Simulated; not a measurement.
`O[AsH][GeH3]` + `OCN[SiH3]` → `O[AsH]O` + `[SiH3]N[CH2][GeH3]`  (redistribution)

Program: an electronic-structure code. Geometries: PBE0-D4/def2-TZVP. ΔE: electronic, gas phase. CBS: MP2 limit from def2 TZ/QZ plus the TZ coupled-cluster correction, frozen cores. DFT in def2-TZVPP. For As, Ge outer-core shells are correlated without core-valence functions, which leaves a few kJ/mol of doubt a bond. Scalar relativity is left out up to krypton. One conformer a species, not always the lowest.

`O[AsH][GeH3]`:

Cartesian coordinates in Å:
```
O -0.477 1.696 0.888
As 0.715 0.347 1.096
Ge -0.184 -1.017 -0.705
H -0.731 1.998 1.763
H 1.787 0.933 0.175
H 0.859 -2.088 -1.075
H -0.507 -0.157 -1.934
H -1.461 -1.713 -0.209
```

`OCN[SiH3]`:

Z-matrix (Å, degrees):
```
C
N 1 1.432
O 1 1.405 2 112.6
H 1 1.100 2 107.8 3 123.0
H 1 1.095 2 112.6 3 -118.2
Si 2 1.720 1 124.6 3 -131.5
H 2 1.009 1 113.6 3 66.4
H 3 0.962 1 107.2 2 51.8
H 6 1.492 2 115.2 1 -74.4
H 6 1.487 2 108.0 1 45.4
H 6 1.485 2 107.6 1 165.3
```

`O[AsH]O`:

```xyz
6

O    -1.147    0.121    0.851
As    0.404   -0.568    0.288
O     0.678    0.377   -1.206
H    -0.985    0.708    1.595
H    -0.308   -1.674   -0.481
H     1.358    1.036   -1.047
```

`[SiH3]N[CH2][GeH3]`:

```xyz
13

Si   -2.034    0.827   -0.415
N    -0.716   -0.034    0.274
C     0.660    0.394    0.128
Ge    1.893   -1.142    0.177
H    -3.265    0.038   -0.152
H    -2.231    2.207    0.123
H    -1.795    0.966   -1.877
H    -0.890   -0.590    1.097
H     0.784    0.873   -0.848
H     0.972    1.133    0.878
H     1.669   -2.038   -1.052
H     1.594   -1.961    1.448
H     3.360   -0.675    0.217
```

```
             level  ΔE (kJ/mol)
        r2SCAN0-D4         -4.4
            B2PLYP        -12.9
RPA@PBE/def2-TZVPP        -16.4
       HF/def2-SVP         17.9
```

**Question.** What does CCSD(T)/CBS give? (Estimate.)

**Answer.** Computed: -16.8 kJ/mol. The listed levels differ from it by 12.4, 3.9, 0.4, 34.7 kJ/mol.

Largest T1 diagnostic among the species: 0.013.

In def2-TZVPP, CCSD(T) changes the Hartree–Fock value by −12.0 kJ/mol (the triples alone add −2.0 kJ/mol) and MP2 changes it by −19.1 kJ/mol. From PBE to PBE0 (25 % exact exchange), in def2-TZVPP and without D4, ΔE moves by +3.1 kJ/mol. At CCSD(T), def2-SVP lies +21.3 kJ/mol from the extrapolated value and def2-TZVPP +2.5 kJ/mol.

CCSD(T)/CBS has its own doubt, a few kJ/mol and more with outer-core shells, so smaller differences from it don't rank the levels.

Wall times of runs on species here (6 to 13 atoms): PBE0-D4/def2-TZVPP single point (4 runs), 2.1 to 4.4 s each; r2SCAN0-D4/def2-TZVPP single point (4 runs), 3.7 to 6.5 s each; CCSD(T)/def2-SVP single point (4 runs), 2.5 to 6.5 s each; PBE0-D4/def2-TZVP relaxation (4 runs), 16 to 52 s each; PBE0-D4/def2-TZVP vibrational analysis (4 runs), 58 s to 2.7 min each; CCSD(T)/def2-TZVPP single point (4 runs), 38 s to 6.4 min each. They ran on 2 to 4 threads of Arm Neoverse V1 (where recorded). Some hosts were shared, and the program was a development build.
